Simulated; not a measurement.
The iron ion Fe2+, 24 electrons, occupied as [Ne] 3s1 3p6 3d7 (not the ground configuration). Method: non-relativistic Kohn-Sham, B86b exchange with PBE correlation, spin-polarised, spherical densities, point nucleus; open shells are filled with parallel spins first; computed with a radial shooting solver on a logarithmic mesh with Libxc functionals.

Radial electron density D(r) = 4 pi r^2 rho(r):

```
   r/bohr * D(r) (the largest magnitude, 34.2, reaches the edge; | marks zero)
 0.006531 |      *
 0.007423 |        *
  0.00837 |          *
 0.009437 |            *
  0.01064 |               *
  0.01209 |                  *
  0.01363 |                     *
  0.01537 |                        *
  0.01733 |                            *
   0.0197 |                                *
  0.02221 |                                    *
  0.02504 |                                        *
  0.02824 |                                           *
  0.03184 |                                              *
  0.03618 |                                                *
   0.0408 |                                                 *
    0.046 |                                                *
  0.05186 |                                               *
  0.05895 |                                             *
  0.06646 |                                          *
  0.07494 |                                        *
  0.08449 |                                      *
  0.09603 |                                      *
   0.1083 |                                        *
   0.1221 |                                           *
   0.1376 |                                               *
   0.1564 |                                                   *
   0.1764 |                                                      *
   0.1989 |                                                      *
   0.2242 |                                                   *
   0.2548 |                                             *
   0.2873 |                                      *
    0.324 |                               *
   0.3653 |                         *
   0.4118 |                     *
   0.4681 |                    *
   0.5278 |                      *
    0.595 |                        *
   0.6709 |                         *
   0.7625 |                         *
   0.8597 |                      *
   0.9694 |                   *
    1.093 |              *
    1.242 |          *
    1.401 |       *
    1.579 |    *
     1.78 |  *
    2.024 | *
    2.282 |*
    2.572 |*
      2.9 *
    3.297 *
    3.717 *
    4.191 *
```

D(r) has 3 maxima, at r = 0.0415, 0.188, 0.693 bohr, and minima at 0.0908, 0.453 bohr, inside which lie 2.13, 10.83 electrons.

Timing: the calculation behind this took 0.09 s of wall time on one thread (processor not recorded).
